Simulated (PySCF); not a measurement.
CH₄OZn, charge +1, doublet, geometry from GFN2-xTB (such geometries of metal compounds can be far from the true shape) (a state made from the parent by changing its charge; the spin is typed, not shown lowest); PBE0/def2-SVP run with PySCF.

A correct input:

Here is a job for PySCF.
```python
from pyscf import gto, scf, dft

mol = gto.Mole()
mol.atom = '''
    Zn   -0.06713935    0.01641815    0.22854113
    C    -0.09045173    1.60271471   -1.12345935
    H    -0.85668018    2.30444572   -0.79569909
    H    -0.32861050    1.06001170   -2.04152611
    H     0.92704589    1.99372847   -1.07283234
    O     0.32348629   -1.66028118    0.33160529
    H     0.22724512   -2.18476923    1.14173734
'''
mol.basis = 'def2-svp'
mol.charge = 1
mol.spin = 1
mol.verbose = 4
mol.build()

mf = dft.UKS(mol)
mf.xc = 'pbe0'
mf.kernel()
```

It converges to -1894.04698 Eh.

Edit:
```diff
 mf = dft.UKS(mol)
-mf.xc = 'pbe0'
+mf.xc = '0.25*HF + 0.75*PBE + PBE'
 mf.kernel()
```

**Question.** What happens when this is run?

**Answer.** The text has no comma between exchange and correlation. The run ends without an error, but with the wrong result: -1980.89270 Eh against -1894.04698 Eh for the correct input (-86.85 Eh). Signs: functional in use 0.25*HF + 0.75*PBE + PBE in place of pbe0; <S^2> 0.78 in place of 0.77.

Edit:
```diff
 mf = dft.UKS(mol)
-mf.xc = 'pbe0'
+mf = mf.define_xc_('0.25*HF + 0.75*PBE, PBE', xctype='GGA')
 mf.kernel()
```

**Question.** What does the program do after this edit?

**Answer.** The hybrid was given through define_xc_ with an HF term. The run doesn't converge: `SCF not converged.`.

Edit:
```diff
 mf = dft.UKS(mol)
-mf.xc = 'pbe0'
+mf.xc = '25*HF + 0.75*PBE, PBE'
 mf.kernel()
```

**Question.** Predict the outcome of the edited job.

**Answer.** Exact exchange was typed in per cent. The run ends without an error, but with the wrong result: -4193.97138 Eh against -1894.04698 Eh for the correct input (-2299.92 Eh). Signs: functional in use 25*HF + 0.75*PBE, PBE in place of pbe0; <S^2> 0.92 in place of 0.77.
